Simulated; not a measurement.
`FB1C[Te]1`, 6 atoms. Charge 0, multiplicity 1. Correlated methods include outer-core shells of Te, which these sets cover unevenly. Te: def2 effective core potential. All runs use 2 threads of an Arm Neoverse V1 on a shared host. Correlated methods freeze the cores.

(1) How many basis functions does each run have, and how long does it take? RHF-MP2/def2-QZVPP energy; RKS ωB97M-V/def2-SVP energy; RKS LC-ωPBE/def2-TZVPP energy; RKS PBE0-D4/def2-TZVP frequencies; RHF-CCSD(T)/def2-TZVPP energy; RHF-CCSD(T)/def2-SVP energy; RKS PBE0-D4/def2-SVP energy; direct RPA on PBE orbitals/def2-TZVPP energy; RKS PBE0-D4/def2-TZVPP energy; RKS revPBE-D4/def2-TZVPP energy; RKS PBE0-D4/def2-TZVP relaxation (7 steps); RKS PBE0-D4/def2-QZVPP energy. (An estimate is asked.)

Answers

(1) The calculation gave: Other jobs shared the machine, so times are rough.

| level | job | functions | wall time | peak host memory (GiB) |
| --- | --- | --- | --- | --- |
| RKS PBE0-D4/def2-SVP | energy | 78 | 1.4 s | 0.14 |
| RKS revPBE-D4/def2-TZVPP | energy | 171 | 1.9 s | 0.17 |
| RKS LC-ωPBE/def2-TZVPP | energy | 171 | 2.5 s | 0.23 |
| RKS PBE0-D4/def2-TZVPP | energy | 171 | 2.7 s | 0.34 |
| RHF-CCSD(T)/def2-SVP | energy | 78 | 3.6 s | 0.25 |
| direct RPA on PBE orbitals/def2-TZVPP | energy | 171 | 5.5 s | 0.35 |
| RKS ωB97M-V/def2-SVP | energy | 78 | 6 s | 0.21 |
| RKS PBE0-D4/def2-QZVPP | energy | 313 | 6 s | 0.72 |
| RHF-MP2/def2-QZVPP | energy | 313 | 14 s | 1.1 |
| RKS PBE0-D4/def2-TZVP | relaxation (7 steps) | 155 | 25 s | 0.31 |
| RHF-CCSD(T)/def2-TZVPP | energy | 171 | 68 s | 1.8 |
| RKS PBE0-D4/def2-TZVP | frequencies | 155 | 82 s | 0.31 |

LC-ωPBE has ω = 0.4 bohr⁻¹.
